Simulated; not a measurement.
GaMe2(OH) (C2H7GaO). The state is a singlet with charge 0. Geometry relaxed at PBE0-D4/def2-SVP.

```
atom   x (Å)   y (Å)   z (Å)
 Ga1  -0.024   0.090  -0.326
  C2   1.761   0.657   0.243
  H3   1.872   0.687   1.337
  H4   1.984   1.653  -0.169
  H5   2.512  -0.041  -0.160
  C6  -1.445  -0.782   0.717
  H7  -1.094  -1.756   1.095
  H8  -2.359  -0.950   0.127
  H9  -1.704  -0.167   1.594
 O10  -0.322   0.442  -2.063
 H11  -1.182   0.166  -2.395
```

Q: Estimate the harmonic wavenumbers at RKS PBE0-D4/def2-SVP (unscaled). Is this a minimum?

A: 26, 60, 146, 164, 188, 409, 545, 604, 644, 682, 693, 723, 770, 796, 1218, 1218, 1425, 1426, 1428, 1431, 3053, 3060, 3153, 3161, 3170, 3180, 3919 cm⁻¹. Yes, no mode is imaginary beyond noise. Zero-point energy 223.0 kJ/mol. Run time 50 s (4 threads of Intel Xeon 6975P-C on a shared host).
